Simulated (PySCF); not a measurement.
Geometries of 2 isomers of C3H8AlNO, from PySCF 2.14.0, PBE0-D3(BJ)/def2-SVP geometry optimisation, gas phase. One conformer each, no zero-point energy, no frequencies.

Problem. Which isomer lies lower at this level?
A.
```xyz
14
angstrom
C      3.034    0.926   -0.255
C      1.818    0.211    0.059
N      0.848   -0.357    0.310
Al    -0.895   -1.389    0.679
O     -1.849   -0.889   -0.674
C     -2.664    0.200   -0.900
H      3.632    0.348   -0.972
H      2.785    1.902   -0.695
H      3.619    1.084    0.663
H     -0.322   -2.873    0.571
H     -1.269   -0.746    2.100
H     -3.020    0.686    0.032
H     -2.153    0.988   -1.493
H     -3.565   -0.090   -1.474
```
B.
```xyz
14
angstrom
O     -1.180   -1.337   -0.262
C     -1.712   -0.079   -0.468
C     -1.365    0.895    0.692
C      0.076    0.906    0.793
N      1.210    0.720    0.690
Al     2.645   -0.458   -0.169
H     -0.257   -1.374   -0.578
H     -1.384    0.382   -1.419
H     -2.811   -0.158   -0.503
H     -1.786    0.527    1.640
H     -1.748    1.911    0.508
H      3.499    0.563   -1.048
H      1.510   -1.302   -0.982
H      3.301   -1.197    1.083
```

Solution. A. That is `CC#[N+][AlH2-][O]C`, 33.8 kcal/mol below the other.

| SMILES | atoms numbered as above | E (Eh) | relative (kcal/mol) | relative (kJ/mol) | dipole (D) |
| --- | --- | --- | --- | --- | --- |
| CC#[N+][AlH2-][O]C | [CH3:1][C:2]#[N+:3][AlH2-:4][O:5][CH3:6] | -490.90240 | 0.0 | 0.0 | 8.49 |
| OCCC#[N+][AlH3-] | [OH:1][CH2:2][CH2:3][C:4]#[N+:5][AlH3-:6] | -490.84854 | 33.8 | 141.4 | 6.49 |

As drawn, the higher has an O–H bond, which the lower lacks.

Of two timed runs behind this (PBE0-D3(BJ)/def2-SVP geometry optimisation; inputs of 14 atoms), the shorter took 48 s of wall time and the longer 3.8 min, on one thread (processor not recorded).
